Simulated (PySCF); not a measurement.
## Ionisation energy of Pu⁵⁵⁺ by level of theory

Pu⁵⁵⁺ [Kr] 4d3 (4F) → Pu⁵⁶⁺ [Kr] 4d2 (3F), as a difference of total energies. Computed with PySCF 2.14 in an uncontracted even-tempered set (18 s from 7.7 bohr⁻², ratio 2.5; 14 p from 10 bohr⁻², ratio 2.5; 8 d from 10 bohr⁻², ratio 2.5; 4 f from 43 bohr⁻², ratio 2.7; 3 g from 64 bohr⁻², ratio 2.7), with scalar relativity by spin-free X2C-1e. Correlated levels: outer shells: [Ar] 3d10 frozen; virtual orbitals above 40 to 60 times the deepest correlated orbital energy dropped. The calculations carry no spin-orbit coupling.

```json
{"method": "UHF", "ionisation energy (eV)": "3335.3"}
{"method": "MP2 (outer shells)", "ionisation energy (eV)": "3335.1"}
{"method": "SCS-MP2 (outer shells)", "ionisation energy (eV)": "3335.0"}
{"method": "CCSD (outer shells)", "ionisation energy (eV)": "3335.1"}
{"method": "CCSD(T) (outer shells)", "ionisation energy (eV)": "3335.1"}
```

Spin-orbit coupling is strong in these open shells (close to jj coupling). The scalar numbers leave it out and a first-order estimate fails, so it can dominate the gap to the real levels.

Breit and QED terms and the two-electron picture change are absent.

For comparison: 3366 ± 5 eV (theoretical estimate listed by NIST; NIST Atomic Spectra Database, ionization energies).
